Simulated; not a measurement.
A set of 12 reactions (substitution), with CCSD(T)/CBS values in kJ/mol:

```csv
reaction,ΔE
`C[O][Mo](=[O])(=[O])[F]` + `C#[C][Zr]([OH])([OH])[F]` → `C#[C][Zr]([OH])([F])[O]C` + `[O]=[Mo](=[O])([OH])[F]`,2.9
`C=N[SiH2]NC` + `[OH][W]([F])(=[S])=[S]` → `C[O][W]([F])(=[S])=[S]` + `C=N[SiH2]N`,-0.7
`C[O][Zr]([Cl])([NH]C(C)C)[O]C` + CH₃OH → `COC(C)C` + `C[O][Zr]([NH2])([Cl])[O]C`,4.6
`C[S][GeH2][CH3]` + `S[SiH2]BCl` → `CS[SiH2]BCl` + `[CH3][GeH2][SH]`,0.0
`C=C[CH2][GeH3]` + `[OH][AlH2]` → `C=CC[O][AlH2]` + GeH₄,80.5
`C=C(C)C(C)=O` + `O[SiH](F)[SeH]` → `C[Se][SiH](O)F` + `C=CC(C)=O`,22.3
`CSC(O)S` + H₂S → `OC(S)S` + CH₃SH,9.9
`C=CN=C` + `CCNC(C)(C)C` → `C=CN(CC)C(C)(C)C` + `C=N`,1.3
`C=C(C)C(CC)CC` + H₂Se → `C=C(C)[SeH]` + `CCCCC`,15.5
`C#CC[SiH2]F` + H₂S → `F[SiH2]CS` + `C#C`,35.9
`C[CH2][GeH2][CH3]` + NH₃ → `[CH3][GeH2][CH2]N` + CH₄,39.4
`C[CH](C)[Mg][Cl]` + `C[NH][AlH][NH2]` → `C[N](C)[AlH][NH2]` + `C[CH2][Mg][Cl]`,18.5
```

Isolated molecules relaxed with PBE0-D4/def2-TZVP; ΔE leaves out vibrations. CCSD(T)/CBS is the MP2 limit (def2-TZVPP, def2-QZVPP) plus CCSD(T) − MP2 in def2-TZVPP, frozen cores. This one scheme is used for every species. DFT in def2-TZVPP. B3LYP here is the variant with VWN-RPA as its local correlation; programs differ in this. Elements past krypton have def2 core potentials. For Ge, Mg, Mo, Se, W, Zr outer-core shells are correlated without core-valence functions, which leaves a few kJ/mol of doubt a bond. Scalar relativity is left out up to krypton. Each species was taken in one conformer, which may not be the lowest.

**Question.** Give the mean, mean absolute and largest difference (level minus CCSD(T)/CBS, kJ/mol) for: PBE-D4, PBE0-D4, B3LYP-D4, B2PLYP, PBE, PBE0, B3LYP, MP2/def2-TZVPP, SCS-MP2/def2-TZVPP, CCSD/def2-TZVPP, MP2/def2-QZVPP, SCS-MP2/def2-QZVPP, HF/CBS(def2), MP2/CBS(def2). (An estimate is asked.)

**Answer.** The program gave:
| level | mean | mean absolute | largest |
| --- | --- | --- | --- |
| PBE-D4 | -2.2 | 3.4 | -7.9 |
| PBE0-D4 | -1.2 | 2.8 | 7.2 |
| B3LYP-D4 | -2.9 | 3.9 | -12.4 |
| B2PLYP | -2.9 | 5.0 | -11.2 |
| PBE | -3.3 | 6.4 | -17.7 |
| PBE0 | -2.2 | 5.4 | -12.3 |
| B3LYP | -4.5 | 8.4 | -18.8 |
| MP2/def2-TZVPP | 0.8 | 2.7 | -7.1 |
| SCS-MP2/def2-TZVPP | -1.1 | 1.8 | -3.7 |
| CCSD/def2-TZVPP | -0.9 | 2.0 | -5.7 |
| MP2/def2-QZVPP | 1.1 | 2.5 | 8.4 |
| SCS-MP2/def2-QZVPP | -0.7 | 1.1 | -4.0 |
| HF/CBS(def2) | -4.7 | 9.8 | 23.8 |
| MP2/CBS(def2) | 1.5 | 2.6 | 10.7 |

The largest T1 diagnostic in the set is 0.025, for `[O]=[Mo](=[O])([OH])[F]` (customary mark 0.02).

CCSD(T)/CBS is a level of theory with its own doubt, and the functionals carry their triple-zeta basis error, so these figures describe this set and don't rank the functionals.

Wall times of runs on species here (3 to 26 atoms): PBE-D4/def2-TZVPP single point (47 runs), 0.2 to 20 s each on 2 to 8 threads, plus one NVIDIA H100 GPU for 7 of the runs; B3LYP-D4/def2-TZVPP single point (47 runs), 0.25 to 26 s each on 2 to 8 threads, plus one NVIDIA H100 GPU for 7 of the runs; PBE0-D4/def2-TZVP relaxation (47 runs), 0.6 s to 3.8 min each on 2 to 8 threads, plus one NVIDIA H100 GPU for 7 of the runs; PBE0-D4/def2-TZVP vibrational analysis (34 runs), 1.7 s to 4.4 min each on 2 to 8 threads, plus one NVIDIA H100 GPU for 2 of the runs. They ran on various AMD EPYC, Arm Neoverse and Intel Xeon processors (where recorded). Some hosts and some GPUs were shared, so the times are rough. The program was a development build.
